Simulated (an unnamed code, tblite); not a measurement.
Removing and adding an electron: InH2(nPr) (C3H9In). Charge 0, multiplicity 1. Geometry: PBE0-D4/def2-SVP. The unnamed code, gas phase; energy differences of separate SCF runs; the oxidised species was run as a doublet alone; the reduced species was run as a doublet alone.

```tsv
atom	x (Å)	y (Å)	z (Å)
In1	1.807	-0.933	-1.522
H2	2.906	-2.149	-0.939
H3	1.563	-0.777	-3.240
C4	0.709	0.341	-0.134
C5	-0.677	-0.205	0.214
C6	-1.445	0.690	1.179
H7	0.618	1.342	-0.588
H8	1.314	0.458	0.781
H9	-0.590	-1.213	0.657
H10	-1.277	-0.336	-0.705
H11	-1.593	1.695	0.754
H12	-2.438	0.276	1.416
H13	-0.897	0.811	2.127
```

In the def2 sets In takes a core potential; there is no spin–orbit coupling. The xTB rows come from tblite.

Estimate orbital energies and vertical ionisation energies and electron affinities at: GFN1-xTB; GFN2-xTB; PBE-D4/def2-TZVP; PBE-D4/def2-TZVPD; r2SCAN-D4/def2-TZVP; r2SCAN-D4/def2-TZVPD; PBE0-D4/def2-TZVP; PBE0-D4/def2-TZVPD.


```json
{"level": "GFN1-xTB", "−HOMO (eV)": "10.59", "vertical IE (eV)": "13.33", "−LUMO (eV)": "4.78", "vertical EA (eV)": "–", "HOMO–LUMO gap (eV)": "5.81", "IE − EA (eV)": "–", "remarks": "–"}
{"level": "GFN2-xTB", "−HOMO (eV)": "10.47", "vertical IE (eV)": "13.23", "−LUMO (eV)": "6.40", "vertical EA (eV)": "3.57", "HOMO–LUMO gap (eV)": "4.06", "IE − EA (eV)": "9.66", "remarks": "–"}
{"level": "PBE-D4/def2-TZVP", "−HOMO (eV)": "5.98", "vertical IE (eV)": "8.81", "−LUMO (eV)": "2.32", "vertical EA (eV)": "–", "HOMO–LUMO gap (eV)": "3.66", "IE − EA (eV)": "–", "remarks": "–"}
{"level": "PBE-D4/def2-TZVPD", "−HOMO (eV)": "5.99", "vertical IE (eV)": "–", "−LUMO (eV)": "2.34", "vertical EA (eV)": "0.27", "HOMO–LUMO gap (eV)": "3.65", "IE − EA (eV)": "–", "remarks": "HOMO above zero (-1 doublet)"}
{"level": "r2SCAN-D4/def2-TZVP", "−HOMO (eV)": "6.18", "vertical IE (eV)": "8.81", "−LUMO (eV)": "2.02", "vertical EA (eV)": "–", "HOMO–LUMO gap (eV)": "4.16", "IE − EA (eV)": "–", "remarks": "–"}
{"level": "r2SCAN-D4/def2-TZVPD", "−HOMO (eV)": "6.19", "vertical IE (eV)": "–", "−LUMO (eV)": "2.03", "vertical EA (eV)": "0.28", "HOMO–LUMO gap (eV)": "4.16", "IE − EA (eV)": "–", "remarks": "HOMO above zero (-1 doublet)"}
{"level": "PBE0-D4/def2-TZVP", "−HOMO (eV)": "7.08", "vertical IE (eV)": "8.96", "−LUMO (eV)": "1.59", "vertical EA (eV)": "–", "HOMO–LUMO gap (eV)": "5.49", "IE − EA (eV)": "–", "remarks": "–"}
{"level": "PBE0-D4/def2-TZVPD", "−HOMO (eV)": "7.09", "vertical IE (eV)": "–", "−LUMO (eV)": "1.60", "vertical EA (eV)": "0.21", "HOMO–LUMO gap (eV)": "5.49", "IE − EA (eV)": "–", "remarks": "HOMO above zero (-1 doublet)"}
```

   A HOMO above zero means that the electron is unbound at that level or that self-interaction error raises the level; the energy of removing that electron tells which. Raw xTB energy differences between charge states are shifted by several eV; the methods need an empirical correction for them.

Wall-clock times with 13 atoms in the input: PBE-D4/def2-TZVP single point in the unnamed code (2 runs), 1.6 to 3 s each on 4 threads; PBE0-D4/def2-TZVP single point in the unnamed code (2 runs), 3.5 to 4.4 s each on 4 threads; PBE-D4/def2-TZVPD single point in the unnamed code (2 runs), 3.3 to 5.5 s each on 4 threads; r2SCAN-D4/def2-TZVP single point in the unnamed code (2 runs), 3.6 to 7 s each on 4 threads; PBE0-D4/def2-TZVPD single point in the unnamed code (2 runs), 3.9 to 8.5 s each on 4 threads; r2SCAN-D4/def2-TZVPD single point in the unnamed code (2 runs), 4.9 to 12 s each on 4 threads. They ran on Arm Neoverse V2. The hosts were shared with other jobs. The unnamed code was a development build.
